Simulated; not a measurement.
One geometry of cis-Sn(NCMe)2Cl4 (C₄H₆Cl₄N₂Sn), several levels of theory.

```yaml
crystal:
  periodic: [false, false, false]
  atoms:
    - {symbol: Sn, position_ang: [-0.904870, 0.014266, -0.855335]}
    - {symbol: N, position_ang: [-0.713630, 0.006574, 1.615047]}
    - {symbol: C, position_ang: [-1.496578, 0.007612, 2.482627]}
    - {symbol: C, position_ang: [-2.529423, 0.009101, 3.498249]}
    - {symbol: H, position_ang: [-3.509489, 0.017096, 2.976929]}
    - {symbol: H, position_ang: [-2.451217, 0.910239, 4.137604]}
    - {symbol: H, position_ang: [-2.461605, -0.898411, 4.129748]}
    - {symbol: Cl, position_ang: [-0.687556, 0.017838, -3.238802]}
    - {symbol: N, position_ang: [1.552737, -0.007777, -0.847699]}
    - {symbol: C, position_ang: [2.466399, -0.016130, -1.574292]}
    - {symbol: C, position_ang: [3.557355, -0.026421, -2.527739]}
    - {symbol: H, position_ang: [3.122929, -0.023696, -3.548648]}
    - {symbol: H, position_ang: [4.177775, -0.935373, -2.401938]}
    - {symbol: H, position_ang: [4.193325, 0.872019, -2.403762]}
    - {symbol: Cl, position_ang: [-3.274221, 0.033525, -0.476960]}
    - {symbol: Cl, position_ang: [-0.501296, 2.339092, -0.476023]}
    - {symbol: Cl, position_ang: [-0.540665, -2.319555, -0.489018]}
basis:
  gaussian: {orbitals: def2-SVP, initial_orbitals: start.molden}
hamiltonian: {xc: pbe, dispersion: d4}
scf: {omitted_lower_state_checks: [starts]}
output: {orbitals: {seedname: orbitals}}
```

The file start.molden holds the orbitals of an earlier run on this structure, at another level or in another basis.

```sh
$ dft run in.yaml --threads 2 --pin off --events-out ev --progress --plain --max-ram 32768MiB --backend cpu
```

It prints (some lines left out):

```
Functional definition: PBE
2395 factors; their error is unknown
mean field evaluation 1: about -63100.6173 eV, gradient 1.8e1 eV
mean field evaluation 2: about -63101.0857 eV, gradient 4.9e-1 eV
mean field evaluation 4: about -63100.9813 eV, gradient 1.9e-1 eV
mean field -63100.98141410 eV, -2318.9182955866 hartree, gradient 5.7e-5 eV, S^2 0.000000; 0 other end points of the search recorded, 0 dependent functions left out
reference -63100.98146921 eV, -2318.9182976122 hartree; 67, 67 occupied and 145, 145 virtual orbitals, 2395 factors
Total energy: -63101.65214336 eV, -2318.9429444324 hartree
Checks for a lower state left out: starts
```

Hardware: 2 threads of AMD EPYC 7R13 on a shared host. Wall time 4.5 s.

As the first input, with `gaussian: {orbitals: def2-TZVP, initial_orbitals: start.molden}`, `hamiltonian: {xc: pbe}`, `correlation: {method: rpa}` and without the key `output` (abridged; 5.5 s, on the card):

```
Functional definition: PBE
mean field -63126.73944002 eV, -2319.8648855801 hartree, gradient 1.2e-6 eV, S^2 0.000000
30 core orbitals not correlated: weight in the atoms' cores, before any rotation towards them, 1.000 or more for the frozen orbitals, at most 0.000 for the correlated occupied ones
Total energy: -63094.04463281 eV, -2318.6633735763 hartree
Checks for a lower state left out: starts
```

As the first input, with `gaussian: {orbitals: def2-TZVP, fitting: {mean_field: def2-universal-jkfit}, initial_orbitals: start.molden}`, `hamiltonian: {xc: pbe0, dispersion: d4}`, `output: {forces: true, orbitals: {seedname: orbitals}}` (abridged; 12 s, on the card):

```
Functional definition: PBE0
mean field -63131.20625703 eV, -2320.0290380775 hartree, gradient 1.1e-5 eV, S^2 0.000000
Total energy: -63131.79806652 eV, -2320.0507866748 hartree
Atom 0 force    -0.069117    -0.001012    -0.079957 eV/Å
Atom 1 force    -1.710011     0.000225     1.771212 eV/Å
Atom 2 force     1.455462    -0.002607    -1.700075 eV/Å
Atom 3 force    -0.234269     0.001538     0.198616 eV/Å
Atom 4 force     0.490389    -0.004264     0.253045 eV/Å
Atom 5 force     0.000142    -0.440063    -0.349249 eV/Å
Atom 6 force     0.005209     0.443326    -0.346125 eV/Å
Atom 7 force    -0.099089     0.000387     0.597877 eV/Å
Atom 8 force     1.869872    -0.016096    -1.589562 eV/Å
Atom 9 force    -1.794425     0.016084     1.367318 eV/Å
Atom 10 force     0.232524    -0.001077    -0.221701 eV/Å
Atom 11 force     0.198910    -0.001230     0.513335 eV/Å
Atom 12 force    -0.340435     0.441905    -0.024562 eV/Å
Atom 13 force    -0.348651    -0.436991    -0.023640 eV/Å
Atom 14 force     0.587877    -0.005318    -0.133160 eV/Å
Atom 15 force    -0.126723    -0.641337    -0.119855 eV/Å
Atom 16 force    -0.117664     0.646532    -0.113516 eV/Å
Dipole moment:     1.013664    -0.015397     0.906067 e Å
Checks for a lower state left out: starts
```

The first input with `gaussian: {orbitals: def2-TZVP, initial_orbitals: start.molden}`, `correlation: {method: mp2}` and without the key `hamiltonian` (abridged; 6.5 s, on the card):

```
Functional definition: HF
mean field -63008.82248974 eV, -2315.5315175841 hartree, gradient 1.6e-6 eV, S^2 0.000000
30 core orbitals not correlated: weight in the atoms' cores, before any rotation towards them, 1.000 or more for the frozen orbitals, at most 0.000 for the correlated occupied ones
second order -56.78422364 eV of doubles, -0.00000000 eV of singles
Total energy: -63065.60671338 eV, -2317.6182993133 hartree
Checks for a lower state left out: starts
```

As the first input, with `hamiltonian: {xc: pbe0, dispersion: d4}` (abridged; 9 s):

```
Functional definition: PBE0
mean field -63105.78325772 eV, -2319.0947600849 hartree, gradient 5.5e-5 eV, S^2 0.000000
Total energy: -63106.37505991 eV, -2319.1165084144 hartree
Checks for a lower state left out: starts
```

Geometry: PBE-D4/def2-SVP.

In the def2 sets Sn takes a core potential; there is no spin–orbit coupling. Correlated methods freeze 30 core orbitals; core or outer-core shells of Sn are correlated, in sets that lack core-valence functions. Single mean-field runs in def2-TZVP are fitted with def2-universal-jkfit.
